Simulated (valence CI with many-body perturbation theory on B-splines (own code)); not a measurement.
## Forbidden lines of Lv⁶⁷⁺

Computed by valence CI with perturbative core correlation (CI+MBPT): three valence electrons over a frozen Dirac-Fock core [Kr] 4d10, radial functions for each j: 7 s, 7 p, 7 d, 7 f, 4 g, 2 h, with the one-electron correlation potential Σ1 (screened to all orders), the two-electron term Σ2, the three-electron term Σ3, Breit, model QED; selected single and double excitations, second order for the rest, scaled by the run's own slope (own B-spline code, finite nucleus).

No measured spectrum was set against this ion. As an estimate, large intervals hold to a few tenths of a per cent, small ones and those within an open d or f shell to about a per cent. The list stops below the first excitations out of the core. Only levels of the ground parity were solved; by the run's estimate the other parity begins above the list, which can be wrong where configurations are misplaced. The start configuration was taken from a lighter ion of the sequence.

Lines 51 to 100 of 120 in falling wavelength, among levels below 2819400 cm⁻¹, chosen from the decays that carry over 1 % of a level's rate. Wavelengths and rates use the calculated energies. Electric multipoles are in the length gauge, E1 and E2 with the static RPA response of the core. S is in atomic units (e²a₀⁴ for E2 and M2, e²a₀⁶ for E3), for M1 in squared Bohr magnetons. Weak lines are less certain than strong ones. Lines between different terms over intervals too small for the method are left out, as are lines whose strength nearly cancels. The highest levels of a list are the least certain.

Levels are named by their leading jj configuration (3d3/2^4 stands for four electrons in 3d with j = 3/2), which in mixed levels can hold well under half, so a name can repeat and another be missing. Letters in brackets count levels of one name in rising energy.

| λ vac (nm) | Upper | Lower | Type | A (s⁻¹) | S (a.u.) |
| --- | --- | --- | --- | --- | --- |
| 23.26 | (4f5/2 4f7/2^2) J=7/2 [a] | (4f5/2^2 4f7/2) J=7/2 [a] | M1 | 5.27e+05 | 1.96e+00 |
| 23.24 | (4f5/2 4f7/2^2) J=15/2 | (4f5/2^2 4f7/2) J=13/2 | M1 | 7.30e+05 | 5.44e+00 |
| 23.18 | (4f5/2 4f7/2^2) J=11/2 [a] | (4f5/2^2 4f7/2) J=13/2 | M1 | 9.27e+04 | 5.14e-01 |
| 23.09 | (4f5/2 4f7/2^2) J=7/2 [a] | (4f5/2^2 4f7/2) J=5/2 [a] | M1 | 1.56e+06 | 5.70e+00 |
| 22.81 | (4f5/2 4f7/2^2) J=7/2 [b] | (4f5/2^2 4f7/2) J=9/2 [b] | M1 | 2.55e+04 | 8.97e-02 |
| 22.73 | (4f7/2^3) J=11/2 | (4f5/2 4f7/2^2) J=9/2 [b] | M1 | 1.07e+06 | 5.58e+00 |
| 22.60 | (4f5/2 4f7/2^2) J=3/2 [a] | (4f5/2^2 4f7/2) J=3/2 [a] | M1 | 1.88e+06 | 3.21e+00 |
| 22.42 | (4f5/2 4f7/2^2) J=3/2 [a] | (4f5/2^2 4f7/2) J=5/2 [a] | M1 | 2.66e+05 | 4.44e-01 |
| 22.35 | (4f7/2^3) J=3/2 | (4f5/2 4f7/2^2) J=5/2 [a] | M1 | 1.04e+06 | 1.72e+00 |
| 22.34 | (4f5/2 4f7/2^2) J=13/2 [a] | (4f5/2^2 4f7/2) J=11/2 [a] | M1 | 2.76e+06 | 1.60e+01 |
| 22.25 | (4f7/2^3) J=9/2 | (4f5/2 4f7/2^2) J=7/2 [a] | M1 | 1.30e+06 | 5.31e+00 |
| 22.16 | (4f5/2 4f7/2^2) J=3/2 [b] | (4f5/2^2 4f7/2) J=3/2 [b] | M1 | 5.77e+05 | 9.31e-01 |
| 22.13 | (4f5/2 4f7/2^2) J=3/2 [b] | (4f5/2^2 4f7/2) J=1/2 | M1 | 1.22e+06 | 1.95e+00 |
| 22.10 | (4f5/2 4f7/2^2) J=3/2 [b] | (4f5/2^2 4f7/2) J=5/2 [b] | M1 | 3.60e+05 | 5.77e-01 |
| 22.08 | (4f5/2 4f7/2^2) J=9/2 [a] | (4f5/2^2 4f7/2) J=9/2 [a] | M1 | 1.66e+06 | 6.61e+00 |
| 22.05 | (4f7/2^3) J=9/2 | (4f5/2 4f7/2^2) J=11/2 [a] | M1 | 3.57e+05 | 1.42e+00 |
| 21.78 | (4f5/2^2 4f7/2) J=9/2 [a] | (4f5/2^3) J=9/2 | M1 | 1.13e+06 | 4.32e+00 |
| 21.61 | (4f5/2 4f7/2^2) J=13/2 [b] | (4f5/2^2 4f7/2) J=15/2 | M1 | 1.09e+05 | 5.70e-01 |
| 21.49 | (4f5/2 4f7/2^2) J=5/2 [b] | (4f5/2^2 4f7/2) J=3/2 [b] | M1 | 5.47e+05 | 1.21e+00 |
| 21.49 | (4f5/2 4f7/2^2) J=11/2 [a] | (4f5/2^2 4f7/2) J=9/2 [a] | M1 | 9.11e+05 | 4.02e+00 |
| 21.46 | (4f7/2^3) J=9/2 | (4f5/2 4f7/2^2) J=9/2 [a] | M1 | 1.26e+06 | 4.61e+00 |
| 21.43 | (4f5/2 4f7/2^2) J=5/2 [b] | (4f5/2^2 4f7/2) J=5/2 [b] | M1 | 1.20e+06 | 2.63e+00 |
| 21.33 | (4f5/2 4f7/2^2) J=9/2 [b] | (4f5/2^2 4f7/2) J=7/2 [a] | M1 | 1.98e+05 | 7.14e-01 |
| 21.32 | (4f5/2 4f7/2^2) J=5/2 [a] | (4f5/2^2 4f7/2) J=3/2 [a] | M1 | 4.86e+05 | 1.05e+00 |
| 21.30 | (4f5/2 4f7/2^2) J=7/2 [a] | (4f5/2^2 4f7/2) J=9/2 [a] | M1 | 4.57e+04 | 1.31e-01 |
| 21.30 | (4f5/2 4f7/2^2) J=5/2 [a] | (4f5/2^2 4f7/2) J=7/2 [a] | M1 | 4.00e+05 | 8.59e-01 |
| 21.26 | (4f7/2^3) J=15/2 | (4f5/2 4f7/2^2) J=13/2 [a] | M1 | 2.13e+06 | 1.21e+01 |
| 21.20 | (4f5/2 4f7/2^2) J=17/2 | (4f5/2^2 4f7/2) J=15/2 | M1 | 7.35e+05 | 4.67e+00 |
| 21.16 | (4f5/2 4f7/2^2) J=5/2 [a] | (4f5/2^2 4f7/2) J=5/2 [a] | M1 | 1.72e+05 | 3.62e-01 |
| 21.10 | (4f7/2^3) J=3/2 | (4f5/2 4f7/2^2) J=3/2 [a] | M1 | 1.67e+06 | 2.32e+00 |
| 21.05 | (4f5/2 4f7/2^2) J=9/2 [c] | (4f5/2^2 4f7/2) J=9/2 [b] | M1 | 3.37e+05 | 1.16e+00 |
| 21.04 | (4f5/2^2 4f7/2) J=5/2 [b] | (4f5/2^3) J=3/2 | M1 | 4.79e+05 | 9.93e-01 |
| 21.01 | (4f5/2^2 4f7/2) J=1/2 | (4f5/2^3) J=3/2 | M1 | 8.62e+05 | 5.93e-01 |
| 20.98 | (4f5/2^2 4f7/2) J=3/2 [b] | (4f5/2^3) J=3/2 | M1 | 1.17e+04 | 1.60e-02 |
| 20.90 | (4f5/2 4f7/2^2) J=5/2 [c] | (4f5/2^2 4f7/2) J=7/2 [c] | M1 | 9.78e+05 | 1.99e+00 |
| 20.80 | (4f5/2 4f7/2^2) J=7/2 [b] | (4f5/2^2 4f7/2) J=5/2 [b] | M1 | 1.22e+06 | 3.26e+00 |
| 20.71 | (4f7/2^3) J=11/2 | (4f5/2 4f7/2^2) J=11/2 [a] | M1 | 5.05e+05 | 1.99e+00 |
| 20.51 | (4f5/2 4f7/2^2) J=5/2 [b] | (4f5/2^2 4f7/2) J=7/2 [b] | M1 | 4.88e+05 | 9.37e-01 |
| 20.37 | (4f5/2 4f7/2^2) J=1/2 | (4f5/2^2 4f7/2) J=3/2 [a] | M1 | 8.91e+04 | 5.58e-02 |
| 20.27 | (4f5/2^2 4f7/2) J=13/2 | (4f5/2^3) J=9/2 | E2 | 1.46e+02 | 6.25e-04 |
| 20.19 | (4f7/2^3) J=11/2 | (4f5/2 4f7/2^2) J=9/2 [a] | M1 | 5.71e+05 | 2.09e+00 |
| 20.18 | (4f5/2 4f7/2^2) J=9/2 [a] | (4f5/2^2 4f7/2) J=11/2 [a] | M1 | 2.42e+05 | 7.37e-01 |
| 20.08 | (4f5/2 4f7/2^2) J=11/2 [b] | (4f5/2^2 4f7/2) J=13/2 | M1 | 1.17e+05 | 4.22e-01 |
| 20.05 | (4f5/2^2 4f7/2) J=7/2 [a] | (4f5/2^3) J=9/2 | M1 | 2.77e+05 | 6.62e-01 |
| 19.98 | (4f5/2 4f7/2^2) J=13/2 [b] | (4f5/2^2 4f7/2) J=13/2 | M1 | 3.37e+05 | 1.40e+00 |
| 19.94 | (4f5/2 4f7/2^2) J=7/2 [b] | (4f5/2^2 4f7/2) J=7/2 [b] | M1 | 1.72e+05 | 4.05e-01 |
| 19.68 | (4f5/2 4f7/2^2) J=11/2 [a] | (4f5/2^2 4f7/2) J=11/2 [a] | M1 | 3.15e+05 | 1.07e+00 |
| 19.61 | (4f5/2 4f7/2^2) J=7/2 [c] | (4f5/2^2 4f7/2) J=9/2 [b] | M1 | 6.37e+05 | 1.42e+00 |
| 19.45 | (4f5/2 4f7/2^2) J=9/2 [c] | (4f5/2^2 4f7/2) J=11/2 [b] | M1 | 4.12e+05 | 1.12e+00 |
| 19.22 | (4f5/2 4f7/2^2) J=3/2 [b] | (4f5/2^2 4f7/2) J=5/2 [a] | M1 | 3.92e+05 | 4.13e-01 |

The run behind this took 37 s (wall time) on one thread of Intel Xeon at 2.3 GHz. The host was shared with other jobs, which can slow a run.
